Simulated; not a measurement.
Abridged output of a molecular run:

```
Functional definition: HF
1530 factors; integrals over basis functions are off by at most 1.4e-3 eV
mean field evaluation 1: about -21038.0830 eV, gradient 4.8e1 eV
mean field evaluation 2: about -21038.3070 eV, gradient 4.9e1 eV
mean field evaluation 4: about -21043.3287 eV, gradient 4.2e0 eV
mean field evaluation 8: about -21043.4152 eV, gradient 3.0e-1 eV
mean field evaluation 16: about -21043.4157 eV, gradient 1.5e-6 eV
mean field -21043.41569408 eV, -773.3312630181 hartree, gradient 1.5e-6 eV, S^2 0.000000; 0 other end points of the search recorded, 0 dependent functions left out
13 core orbitals not correlated: weight in the atoms' cores, before any rotation towards them, 1.000 or more for the frozen orbitals, at most 0.000 for the correlated occupied ones
reference -21043.41569408 eV, -773.3312630181 hartree; 15, 15 occupied and 233, 233 virtual orbitals, 1530 factors
second order -23.43292439 eV of doubles, -0.00000000 eV of singles
cycle   1  -23.92659271 eV  change   -4.9e-1 eV  update   1.1e-1
cycle   2  -24.51900324 eV  change   -5.9e-1 eV  update   3.5e-2
cycle   3  -24.66212294 eV  change   -1.4e-1 eV  update   1.9e-2
cycle   4  -24.64736953 eV  change    1.5e-2 eV  update   4.5e-3
cycle   5  -24.64398292 eV  change    3.4e-3 eV  update   1.9e-3
cycle   6  -24.64469097 eV  change   -7.1e-4 eV  update   6.4e-4
cycle   7  -24.64436028 eV  change    3.3e-4 eV  update   2.3e-4
cycle   8  -24.64428570 eV  change    7.5e-5 eV  update   9.2e-5
cycle   9  -24.64432850 eV  change   -4.3e-5 eV  update   3.7e-5
cycle  10  -24.64433512 eV  change   -6.6e-6 eV  update   1.4e-5
perturbative correction -0.90952595 eV, -0.0334244623 hartree
Total energy: -21068.96955516 eV, -774.2703500917 hartree
```

Its atoms:

```xyz
11

C    -0.0815    0.7588    1.5975
Si   -0.4187   -0.6069    0.3764
N     0.3916   -0.3403   -1.1466
Si   -0.3667   -0.0962   -2.6646
F     0.9562    0.0791   -3.5899
H    -0.4189    1.7216    1.2072
H    -0.6037    0.5679    2.5389
H     0.9864    0.8353    1.8176
H     0.0143   -1.9076    0.9557
H     1.4066   -0.3328   -1.1353
H    -1.8656   -0.6790    0.0430
```

(1) Which basis set was used?
A. def2-SVP
B. cc-pV(Q+d)Z
C. def2-QZVPP
D. def2-TZVPP

(2) Write the keys of the input that set method, charge and spin (a neutral closed shell needs none for the last two).

Results:

(1) D. It gives 261 functions.

(2) 
```yaml
correlation: {method: ccsd_t}
```

Wall time of a run on this molecule (11 atoms): CCSD(T)/def2-TZVPP single point, 2.3 min. It ran on 4 threads of Arm Neoverse V2. The host was shared, so the time is rough. The program was a development build.
